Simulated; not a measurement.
Consider the cleavage of the B–Si bond: `FC[SiH2]BS` + PH₃ → `PBS` + `FC[SiH3]`.

Gas-phase electronic energies from the program, PBE0-D4/def2-TZVP geometries. CBS: MP2 limit from def2 TZ/QZ plus the TZ coupled-cluster correction, frozen cores. This one scheme is used for every species. Functionals use def2-TZVPP. Each species was taken in one conformer, which may not be the lowest.

`FC[SiH2]BS`:

```xyz
11

F     2.178    1.822   -0.670
C     1.152    0.900   -0.848
Si    0.371    0.425    0.817
B    -1.121   -0.907    0.601
S    -1.548   -1.471   -1.015
H     0.409    1.345   -1.519
H     1.569    0.022   -1.353
H     1.425   -0.149    1.699
H    -0.156    1.656    1.472
H    -1.724   -1.325    1.542
H    -2.554   -2.318   -0.726
```

PH₃:

Cartesian coordinates in Å:
```
P 0.294 -0.313 -0.391
H -0.082 -0.818 0.882
H -0.995 0.227 -0.642
H 0.783 0.904 0.151
```

`PBS`:

Z-matrix (Å, degrees):
```
P
B 1 1.891
H 1 1.415 2 98.7
H 1 1.416 2 100.3 3 -98.8
S 2 1.773 1 125.8 3 139.5
H 2 1.194 1 119.3 3 -48.5
H 5 1.346 2 99.7 1 -7.6
```

`FC[SiH3]`:

Z-matrix (Å, degrees):
```
C
Si 1 1.895
F 1 1.391 2 110.4
H 1 1.095 2 111.2 3 120.0
H 1 1.095 2 111.2 3 -120.0
H 2 1.484 1 110.0 3 60.5
H 2 1.484 1 110.0 3 -60.5
H 2 1.488 1 107.8 3 180.0
```

```
             level  ΔE (kJ/mol)  difference from CCSD(T)/CBS
            PBE-D4        -30.5                          1.4
           ωB97M-V        -31.6                          0.3
              PBE0        -33.0                         -1.1
     HF/def2-TZVPP        -35.8                         -3.9
    MP2/def2-TZVPP        -36.4                         -4.5
   CCSD/def2-TZVPP        -30.1                          1.8
CCSD(T)/def2-TZVPP        -30.2                          1.7
      HF/CBS(def2)        -36.3                         -4.4
     MP2/CBS(def2)        -38.1                         -6.2
    CCSD/CBS(def2)        -31.8                          0.1
       CCSD(T)/CBS        -31.9                            0
```

Largest T1 diagnostic among the species: 0.016.

CCSD(T)/CBS has its own doubt, a few kJ/mol and more with outer-core shells, so smaller differences from it don't rank the levels.

Wall times of runs on species here (4 to 11 atoms): PBE-D4/def2-TZVPP single point (4 runs), 0.7 to 6 s each on 2 to 4 threads; PBE0-D4/def2-TZVPP single point (4 runs), 0.65 to 4.6 s each on 2 to 4 threads; B97M-V/def2-TZVPP single point (3 runs), 2.4 to 11 s each on 2 threads; PBE0-D4/def2-TZVP relaxation (4 runs), 2.5 to 50 s each on 2 to 4 threads; CCSD(T)/def2-TZVPP single point (4 runs), 1 s to 3.4 min each on 2 to 4 threads; PBE0-D4/def2-TZVP vibrational analysis (3 runs), 8.5 s to 2 min each on 2 threads. They ran on various Arm Neoverse and Intel Xeon processors (where recorded). Some hosts were shared with other jobs. The program was a development build.
